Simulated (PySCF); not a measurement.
Unknown compound

An unknown has the formula C$_{4}$H$_{12}$N$_{2}$OSi. Its calculated NMR data are:

¹H NMR (400 MHz, computed): δ 5.76 (br s, 2H), 4.79 (d, 1H), 1.21 (d, 3H), 1.11 (d, 3H), 0.91 (m, 1H), 0.32 (br s, 2H).

¹³C{¹H} NMR (computed): δ 183.0 (C), 20.2 (CH3), 18.6 (CH3), 18.2 (CH).

Single conformer, non-relativistic Hamiltonian, isolated molecule, rapidly exchanging positions averaged. Shielding tensors at PBE0/pcSseg-1 (GIAO); geometry: GFN2-xTB; PySCF.

Scale: TMS for ¹H (31.72 ppm) and ¹³C (186.93 ppm) (reference shieldings calculated alike).

**Question.** Choose the structure that fits.
A. N[SiH](N)OC1CCC1
B. C=C[Si@](N)(NC)OC
C. CC(C)[Si@H](N)C(N)=O
D. CC(=O)N[SiH2]N(C)C

**Answer.** C. 

- Rings plus π bonds: 1 (no ring in the answer).
- 4 carbon signals for 4 carbons: no two carbons are equivalent.
- Carbon types of the structure: 1 × C, 1 × CH, 2 × CH3, leaving 5 H on heteroatoms.
- δC 183.0: carbonyl carbon.
- δC 20.2, 18.6: methyl carbon; aliphatic region, no heteroatom directly attached.
- δC 18.2: sp3 CH bonded to Si.
- δH 5.76: hydrogen on an amide-type nitrogen; exchangeable; this is the value without hydrogen bonding to other molecules.
- δH 0.32: hydrogen on a nitrogen bonded to Si; exchangeable, gas-phase position.

The others: CC(=O)N[SiH2]N(C)C would give 3 carbon signals, not 4; N[SiH](N)OC1CCC1 would give 3 carbon signals, not 4; C=C[Si@](N)(NC)OC would give 5 signals for carbon-bound and other non-exchanging H, not 4.

Exchangeable OH/NH protons stand at their gas-phase positions; hydrogen bonding in a real sample shifts them, mostly to higher δ. Shifts are as computed. Against solution values, carbons near 30 ppm lie about +3 ppm off and those near 130 ppm about +5 ppm. Of 1211 compounds with measured shifts, 218 miss one by over three times the rms of a fit or turn the order of signals round; such compounds aren't used in these exercises. Hydrogen bonding in solution deshields acid and N–H amide carbonyl carbons by as much as 10 ppm beyond these values. No couplings were computed; multiplicities are counted from neighbouring protons, with m where these are inequivalent, close in shift, in a saturated or five-membered ring or joined by F or P, and br s for small geminal =CH2 splittings.

Cost: 4 timed runs behind this (PBE0/pcSseg-1 NMR shielding; inputs of 20 atoms) took 19 to 51 s of wall time each, on one thread of various AMD EPYC and Arm Neoverse processors. The hosts were shared, so the times are rough.
